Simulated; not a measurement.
A barrier at the coupled-cluster level

Start structure (Si2NH8ClOF2, singlet), relaxed at PBE0-D4/def2-TZVP:

```
15
angstrom
Si -1.2313 -0.2260 -0.4609
Si -0.4684 -0.4510 1.7455
F -2.6986 0.3157 -0.0038
F -0.8778 1.0937 -1.3414
Cl -1.9299 -1.8716 -1.5298
H 1.3494 -0.1091 -0.8058
N 0.6730 -0.8032 -1.1350
H 1.8946 2.1793 0.5732
O 1.7028 1.7529 -0.2649
H 0.8487 -1.1481 1.8298
H -1.4518 -1.2041 2.5649
H -0.2931 0.9035 2.3416
H 0.9371 -1.7238 -0.8034
H 0.6877 -0.8179 -2.1498
H 0.8574 2.1097 -0.5603
```

The step: Si₂H₃ClF₂ ([F][Si]([F])([SiH3])[Cl]) + H₂O + NH₃ → SiNH₂ClF₂ ([NH2][Si]([F])([F])[Cl]) + SiH₄ + H₂O; bonds formed: Si2–H8, H6–O9; dative contacts that become bonds: Si1–N7; bonds broken: Si1–Si2, H6–N7, H8–O9. Computed with an electronic-structure code (basis: def2-TZVPP and def2-QZVPP); correlated methods freeze the cores. Extrapolation: Hartree–Fock as exp(−7.88 √X), correlation as X^−2.97. Energies below are by CCSD(T) at an estimated basis limit (MP2 extrapolated from triple and quadruple zeta, plus CCSD(T) − MP2 in triple zeta).

(1) What are the electronic barrier and the energy of the step, from the start structure to the end structure? (To be estimated.)

No T1 diagnostic of these runs exceeds 0.013.

Results:

(1) Computed: Barrier 2.395 eV; step energy -0.545 eV (downhill); reverse barrier, their difference, 2.940 eV. Barrier and step energy count from the start structure, the reverse barrier from the end structure.

The saddle point: One imaginary mode of 1285i cm⁻¹.
```
   pair  start (Å)  saddle (Å)  end (Å)
 Si1–N7       2.10        1.83     1.69
 Si2–H8       3.73        1.84     1.48
  H6–O9       1.97        1.08     0.97
Si1–Si2       2.35        2.64     4.42
  H6–N7       1.02        1.48     2.16
  H8–O9       0.96        1.27     2.98
```

Zero-point energy (harmonic, PBE0-D4): ZPE is 2.638 eV at the start and 2.456 eV at the saddle, so the barrier goes from 2.395 to 2.213 eV.

Labels in which every atom is bracketed show which atoms are joined, not bond orders.

For scale, one of the runs: CCSD(T)/def2-TZVPP, 362 basis functions, launched by `dft run in.yaml --threads 4 --pin off --events-out ev --progress --plain --max-ram 46080MiB --backend cuda --devices 0, --max-vram 37GiB`. Time: 11 s of wall clock on 4 CPU threads of an AMD EPYC 7R13 and a share of one NVIDIA H100; the host was shared. Peak host memory: 0.9 GiB.
